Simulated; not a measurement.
The numbers below are computed, except where a source is named.
Correlation energies from several functionals, in hartree. Species: Mg+ [Ne] 3s1; I12+ [Kr] 4d5; Rn [Rn]; Eu [Xe] 4f7 6s2. Level of theory: non-relativistic Kohn-Sham, exchange-only LDA, spin-polarised, spherical densities, point nucleus (a radial shooting solver on a logarithmic mesh with Libxc functionals). Every spin shell is full or empty, so the densities are truly spherical. Functionals are evaluated on that one density, not self-consistently.

| functional | Mg+ | I12+ | Rn | Eu |
|---|---|---|---|---|
| PW92 | -0.84045 | -4.2870 | -8.9884 | -6.1702 |
| VWN5 | -0.84473 | -4.3058 | -9.0240 | -6.1964 |
| PZ | -0.83730 | -4.2799 | -8.9989 | -6.1635 |
| Chachiyo | -0.82468 | -4.2312 | -8.8918 | -6.0868 |
| PBE | -0.38090 | -2.2824 | -5.3191 | -3.5186 |
| PBEsol | -0.45050 | -2.5938 | -5.9489 | -3.9669 |
| P86 | -0.42653 | -2.6188 | -5.9786 | -3.9819 |
| PW91 | -0.41965 | -2.4953 | -5.7020 | -3.7918 |
| AM05 | -0.75705 | -3.9970 | -8.4778 | -5.7765 |
| OP (B88) | -0.41713 | -2.1184 | -4.5770 | -3.1533 |
| TPSS | -0.38234 | -2.2863 | -5.3168 | -3.5206 |
| revTPSS | -0.39276 | -2.3077 | -5.3626 | -3.5596 |
| B95 | -0.44068 | -2.8957 | -6.6031 | -4.3403 |
| Tao-Mo | -0.34305 | -2.2047 | -5.2000 | -3.4217 |

Timing: 4 timed runs behind this took 0.16 to 0.42 s of wall time each, on one thread (processor not recorded).
